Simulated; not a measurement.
Steps of a relaxation of C2H3ClFNSi, SMILES `C[Si](F)(Cl)C#N` with RKS PBE-D4/def2-SVP.

```sh
$ dft run in.yaml --threads 2 --pin off --events-out ev --progress --plain --max-ram 32768MiB --backend cpu
```

```yaml
crystal:
  periodic: [false, false, false]
  atoms:
    - {symbol: C, position_ang: [-0.389600, -0.942300, 0.798300]}
    - {symbol: Si, position_ang: [0.457100, 0.070500, -0.509400]}
    - {symbol: F, position_ang: [2.003700, -0.116600, -0.271600]}
    - {symbol: Cl, position_ang: [0.077200, -0.712000, -2.351500]}
    - {symbol: C, position_ang: [0.025000, 1.891700, -0.487000]}
    - {symbol: N, position_ang: [-0.268200, 3.039500, -0.427400]}
    - {symbol: H, position_ang: [-0.175600, -0.525000, 1.793000]}
    - {symbol: H, position_ang: [-1.483700, -0.813500, 0.646200]}
    - {symbol: H, position_ang: [-0.157400, -1.938600, 0.792300]}
basis:
  gaussian: {orbitals: def2-SVP}
hamiltonian: {xc: pbe, dispersion: d4}
relax: {f_tol: 0.03, max_steps: 200}
```

Positions (Å) and forces (eV/Å) along the path, 5 of 5 steps:

```xyz
9
step=1 energy=-26705.5059 eV
C    -0.390   -0.942    0.798   -1.503    3.872   -0.087
Si    0.457    0.070   -0.509   -1.591   -0.406    0.250
F     2.004   -0.117   -0.272    2.189    0.217    0.252
Cl    0.077   -0.712   -2.352   -0.228    0.050   -0.546
C     0.025    1.892   -0.487   -0.272    1.031    0.112
N    -0.268    3.039   -0.427    0.348   -1.388   -0.089
H    -0.176   -0.525    1.793    0.145    0.119    0.290
H    -1.484   -0.814    0.646    0.000   -0.181    0.073
H    -0.157   -1.939    0.792    0.912   -3.315   -0.255
9
step=2 energy=-26705.7663 eV
C    -0.419   -0.903    0.816   -0.410    0.884   -0.174
Si    0.488    0.019   -0.520   -1.108   -0.005   -0.128
F     2.067   -0.081   -0.269    0.971   -0.001    0.064
Cl    0.066   -0.635   -2.438    0.060    0.022    0.241
C     0.026    1.822   -0.482    0.102   -0.035    0.024
N    -0.281    2.952   -0.413   -0.020   -0.004   -0.013
H    -0.182   -0.468    1.806    0.119    0.016    0.026
H    -1.517   -0.799    0.672    0.090   -0.063   -0.046
H    -0.160   -1.955    0.811    0.196   -0.815    0.006
9
step=3 energy=-26705.7952 eV
C    -0.432   -0.903    0.813   -0.008    0.156   -0.027
Si    0.481    0.027   -0.508   -0.403   -0.049   -0.096
F     2.083   -0.063   -0.280    0.290    0.014    0.050
Cl    0.059   -0.646   -2.410    0.014   -0.005    0.050
C     0.032    1.831   -0.481    0.079   -0.082    0.045
N    -0.271    2.962   -0.422   -0.031    0.063   -0.010
H    -0.178   -0.470    1.802    0.007   -0.042    0.011
H    -1.527   -0.810    0.665    0.032   -0.013   -0.021
H    -0.159   -1.975    0.804    0.019   -0.042   -0.001
9
step=4 energy=-26705.7981 eV
C    -0.434   -0.898    0.812    0.040   -0.005   -0.003
Si    0.475    0.026   -0.511   -0.051   -0.011    0.003
F     2.086   -0.055   -0.281    0.015    0.006    0.002
Cl    0.057   -0.660   -2.407    0.002    0.000    0.016
C     0.034    1.832   -0.477    0.026    0.005    0.003
N    -0.267    2.964   -0.417   -0.008   -0.005   -0.006
H    -0.179   -0.474    1.805   -0.007   -0.016   -0.011
H    -1.528   -0.810    0.660   -0.006   -0.005   -0.002
H    -0.157   -1.972    0.799   -0.012    0.031   -0.002
9
step=5 energy=-26705.7983 eV
C    -0.433   -0.898    0.812    0.013   -0.001    0.003
Si    0.473    0.028   -0.509    0.008   -0.004    0.005
F     2.085   -0.051   -0.280   -0.016    0.004    0.000
Cl    0.055   -0.662   -2.402   -0.002   -0.003   -0.003
C     0.036    1.834   -0.479    0.012    0.003    0.007
N    -0.265    2.967   -0.423   -0.005   -0.003   -0.006
H    -0.178   -0.481    1.808   -0.003   -0.005   -0.001
H    -1.527   -0.812    0.661   -0.003   -0.001    0.000
H    -0.157   -1.972    0.794   -0.003    0.010   -0.005
```

Run time 10 s (2 threads of an AMD EPYC 7R13 on a shared host); peak host memory 0.19 GiB.
